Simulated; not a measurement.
Consider the redistribution: `[OH][In]([F])[CH2]F` + `CB(O)[SiH3]` → `[OH][In]([OH])[F]` + `CB([SiH3])CF`.

Calculated with an electronic-structure code (gas phase, PBE0-D4/def2-TZVP geometries, no zero-point term in ΔE). CCSD(T)/CBS adds triple-zeta CCSD(T) − MP2 to the extrapolated MP2 energy (def2 sets, frozen cores). Functionals use def2-TZVPP. B3LYP here is the variant with VWN-RPA as its local correlation; programs differ in this. def2 core potentials past Kr. For In outer-core shells are correlated without core-valence functions, which leaves a few kJ/mol of doubt a bond. Each species was taken in one conformer, which may not be the lowest.

```tsv
level	ΔE (kJ/mol)
PBE-D4	90.7
B3LYP-D4	89.4
ωB97X-V	82.6
CCSD/def2-TZVPP	86.1
MP2/def2-QZVPP	82.4
SCS-MP2/def2-QZVPP	81.0
HF/CBS(def2)	78.7
MP2/CBS(def2)	80.3
```

(1) What does CCSD(T)/CBS give? (Best estimate.)

Largest T1 diagnostic among the species: 0.017.

Results:

(1) Computed: +81.5 kJ/mol. The listed levels differ from it by 9.2, 7.9, 1.1, 4.6, 0.9, -0.5, -2.8, -1.2 kJ/mol.

In def2-TZVPP, CCSD(T) changes the Hartree–Fock value by +7.4 kJ/mol (the triples alone add +0.7 kJ/mol) and MP2 changes it by +6.3 kJ/mol.

CCSD(T)/CBS has its own doubt, a few kJ/mol and more with outer-core shells, so smaller differences from it don't rank the levels.

Wall-clock times of runs on species here (6 to 13 atoms): PBE-D4/def2-TZVPP single point (4 runs), 1.8 to 3.7 s each; CCSD(T)/def2-TZVPP single point (4 runs), 63 s to 4.9 min each. They ran on 2 to 4 threads of various Arm Neoverse and Intel Xeon processors (where recorded). Some hosts were shared with other jobs. The program was a development build.
